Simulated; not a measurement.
The numbers below are computed, except where a source is named.
Bk54+, 43 electrons, occupied as [Kr] 4d7.

Level of theory: non-relativistic Kohn-Sham, TPSS, spin-polarised, spherical densities, point nucleus; open shells are filled with parallel spins first (spin-orbit coupling, left out, can overturn this in heavy ions); meta-GGA in the generalised Kohn-Sham scheme; relativity is left out, which matters for an element this heavy (a radial shooting solver on a logarithmic mesh with Libxc functionals).

Energy parts (eV):
total: -733755.71
kinetic: 733686.06
electron-nucleus: -1607524.60
Hartree: 149810.62
exchange-correlation: -9727.80

Orbitals (lengths in bohr, moments of r in powers of bohr; r(90%) holds 90 % of the orbital's charge):
| orbital | occ. | eigenvalue (eV) | <r^4> | <r^2> | r(90%) |
|---|---|---|---|---|---|
| 1s down | 1 | -114989.3 | 2.645e-07 | 0.0003242 | 0.0277 |
| 1s up | 1 | -114989.2 | 2.645e-07 | 0.0003242 | 0.0277 |
| 2s up | 1 | -22466.77 | 0.00004094 | 0.004954 | 0.0995 |
| 2s down | 1 | -22461.50 | 0.00004094 | 0.004954 | 0.0995 |
| 2p up | 3 | -21858.89 | 0.00002531 | 0.003634 | 0.0883 |
| 2p down | 3 | -21854.98 | 0.00002531 | 0.003634 | 0.0883 |
| 3s up | 1 | -7749.094 | 0.001217 | 0.02882 | 0.231 |
| 3s down | 1 | -7747.234 | 0.001214 | 0.02879 | 0.231 |
| 3p up | 3 | -7460.223 | 0.001045 | 0.02618 | 0.223 |
| 3p down | 3 | -7458.125 | 0.001042 | 0.02615 | 0.223 |
| 3d up | 5 | -6930.075 | 0.0006513 | 0.01964 | 0.199 |
| 3d down | 5 | -6926.030 | 0.0006505 | 0.01964 | 0.199 |
| 4s up | 1 | -3669.147 | 0.01635 | 0.1091 | 0.439 |
| 4s down | 1 | -3658.896 | 0.01641 | 0.1093 | 0.439 |
| 4p up | 3 | -3534.104 | 0.01586 | 0.1065 | 0.437 |
| 4p down | 3 | -3523.572 | 0.01592 | 0.1067 | 0.437 |
| 4d up | 5 | -3292.743 | 0.01414 | 0.09874 | 0.427 |
| 4d down | 2 | -3281.706 | 0.01421 | 0.09894 | 0.427 |

The highest occupied level is 4d down at -3281.7 eV. Summed over all electrons, <r^2> = 1.993 bohr^2, which gives a Langevin (diamagnetic) susceptibility term of -1.58 x 10^-6 cm^3/mol. Spin moment in Bohr magnetons: 3. For comparison, the ionisation energy in NIST's Atomic Spectra Database is 3315 eV (theoretical). In exact Kohn-Sham theory the highest level is minus the ionisation energy, but local and semilocal functionals leave it too shallow, through self-interaction and a potential that decays too fast; potentials with the right tail come closer. The electron density at the nucleus is 6.604e+05 e/bohr^3. Virial ratio -V/T = 2.00009.

Timing: the calculation behind this took 0.16 s (wall time) on one thread (processor not recorded).
